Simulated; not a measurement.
# Ligand exchange: C3H7F + IBr → C3H7I + BrF

Species: C3H7F (2-fluoropropane) `CC(C)F`, singlet; IBr (iodine monobromide), singlet; C3H7I (2-iodopropane) `CC(C)I`, singlet; BrF (bromine fluoride), singlet. The partners trade F for I: C–F and Br–I bonds give way to C–I and Br–F.

Shapes, held fixed at every level: PBE0-D4/def2-TZVP. Programs: an electronic-structure code. The zero-point and thermal change to 298 K, harmonic and unscaled (PBE0-D4/def2-TZVP), is -2.9 kJ/mol.

| level | kind | ΔH(298 K) (kJ/mol) | less CCSD(T)/def2-TZVPP |
| --- | --- | --- | --- |
| SPW92/def2-TZVPP | LDA | +174.0 | +9.3 |
| PBE-D4/def2-TZVPP | GGA | +164.7 | 0.0 |
| r2SCAN-D4/def2-TZVPP | meta-GGA | +176.7 | +12.0 |
| B3LYP-D4/def2-TZVPP | global hybrid | +174.1 | +9.4 |
| BHLYP-D4/def2-TZVPP | global hybrid | +188.9 | +24.2 |
| MP2/def2-TZVPP | perturbation theory | +159.8 | -4.9 |
| CCSD(T)/def2-TZVPP | coupled cluster or CI | +164.7 | 0.0 |

The highest level, CCSD(T)/def2-TZVPP, gives ΔH(298 K) = +164.7 kJ/mol; the levels span +159.8 to +188.9. The column of differences is taken from that level and isn't an error. No measured value is set beside it here. For atoms past krypton def2 sets carry core potentials with scalar relativity. Relativity is left out for Br unless named. Correlated rows may include outer-core shells of Br, I, which these sets cover unevenly.

Run times: 28 timed runs behind this (inputs of 2 to 11 atoms) needed 0.3 s to 2.6 min of wall time each (median 1.8 s), on 2 to 4 threads of AMD EPYC 7R13 or Arm Neoverse V2 (where recorded). Some hosts were shared with other jobs. The program was a development build.
